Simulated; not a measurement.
Input (wB97X/def2-TZVPD):

Input:
```yaml
crystal:
  periodic: [false, false, false]
  atoms:
    - {symbol: Al, position_ang: [-0.00000000, -0.00000000, -1.16094063]}
    - {symbol: O, position_ang: [-0.00000000, -0.00000000, -2.75812979]}
    - {symbol: Br, position_ang: [0.00000000, 0.00000000, 1.06163619]}
basis:
  gaussian:
    orbitals: def2-TZVPD
hamiltonian:
  xc: {name: wB97X}
```

Output:

```
Functional definition: wB97X
integrals: 0.09 GiB planned
906 factors; their error is unknown
integrals: 0.12 GiB planned
207 factors; integrals over basis functions are off by at most 2.0e-4 eV
mean field: 0.68 GiB planned
mean field evaluation 1: about -78682.7816 eV, gradient 7.1e1 eV
mean field evaluation 2: about -78617.6255 eV, gradient 1.7e2 eV
mean field evaluation 4: about -78692.3682 eV, gradient 3.2e0 eV
mean field evaluation 8: about -78692.3883 eV, gradient 1.1e-1 eV
mean field evaluation 16: about -78692.5960 eV, gradient 1.5e-4 eV
mean field -78692.59599434 eV, -2891.8995630346 hartree, gradient 7.7e-6 eV, S^2 0.000000; 0 other end points of the search recorded, 0 dependent functions left out
reference -78692.59595332 eV, -2891.8995615273 hartree; 28, 28 occupied and 112, 112 virtual orbitals, 906 factors
Total energy: -78692.59595332 eV, -2891.8995615273 hartree
```
